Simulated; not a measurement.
Computed with an electronic-structure code on PBE0-D4/def2-TZVP structures; ΔE is electronic, products minus reactants. CCSD(T)/CBS adds triple-zeta CCSD(T) − MP2 to the extrapolated MP2 energy (def2 sets, frozen cores). This one scheme is used for every species. Scalar relativity is left out up to krypton.

Consider the formal exchange of groups at a C–Si bond: `F[CH]([SiH3])[ZnH]` + CH₄ → `C[CH](F)[ZnH]` + SiH₄.

`F[CH]([SiH3])[ZnH]`:

Cartesian coordinates in Å:
```
F -1.756 0.537 0.670
C -0.757 0.083 -0.224
Si 0.878 0.930 0.149
Zn -0.675 -1.887 -0.096
H -1.078 0.364 -1.235
H 1.373 0.545 1.498
H 1.847 0.435 -0.871
H 0.800 2.414 0.078
H -0.633 -3.421 0.031
```

CH₄:

Cartesian coordinates in Å:
```
C 0.000 0.000 0.000
H 0.759 0.435 -0.649
H 0.482 -0.613 0.762
H -0.673 -0.619 -0.592
H -0.568 0.797 0.480
```

`C[CH](F)[ZnH]`:

Cartesian coordinates in Å:
```
C -1.030 -0.265 -0.428
C 0.402 -0.440 0.016
F 0.420 -1.339 1.108
Zn 1.350 1.191 0.621
H -1.644 0.209 0.341
H -1.067 0.365 -1.323
H -1.485 -1.230 -0.676
H 0.965 -0.939 -0.782
H 2.090 2.447 1.125
```

SiH₄:

Cartesian coordinates in Å:
```
Si 0.000 0.000 0.000
H -0.799 1.055 0.672
H -0.367 -0.059 -1.437
H -0.279 -1.312 0.636
H 1.445 0.316 0.130
```

```
             species  CCSD(T)/def2-TZVPP energy (Eh)
`F[CH]([SiH3])[ZnH]`                     -2208.05668
                 CH₄                       -40.43861
     `C[CH](F)[ZnH]`                     -1957.04852
                SiH₄                      -291.43564
```

(1) Work out ΔE.

Largest T1 diagnostic among the species: 0.015.

Answers

(1) ΔE = (-1957.04852) + (-291.43564) − (-2208.05668) − (-40.43861) = 0.01113 Eh = +29.2 kJ/mol. CCSD(T)/CBS gives +32.0 kJ/mol.

In def2-TZVPP, CCSD(T) changes the Hartree–Fock value by +5.4 kJ/mol (the triples alone add +1.2 kJ/mol) and MP2 by +7.4 kJ/mol. The D4 term adds +3.0 kJ/mol with B3LYP and +1.7 kJ/mol with PBE0; it sums over pairs of atoms, weighted by their polarisabilities, and B3LYP, whose exchange is more repulsive, gets the larger term.

B3LYP here is the variant with VWN-RPA as its local correlation; programs differ in this.

Wall times of runs on species here (5 to 9 atoms): CCSD(T)/def2-TZVPP single point (2 runs), 0.55 to 1 s each on 2 threads; PBE0-D4/def2-TZVPP single point (4 runs), 0.25 to 2.6 s each on 2 to 4 threads; PBE0-D4/def2-TZVP vibrational analysis (3 runs), 1.7 s to 2.2 min each on 2 to 4 threads; PBE0-D4/def2-TZVP relaxation (4 runs), 0.85 to 19 s each on 2 to 4 threads. They ran on AMD EPYC 7R43 or Arm Neoverse V2 (where recorded). Some hosts were shared with other jobs. The program was a development build.
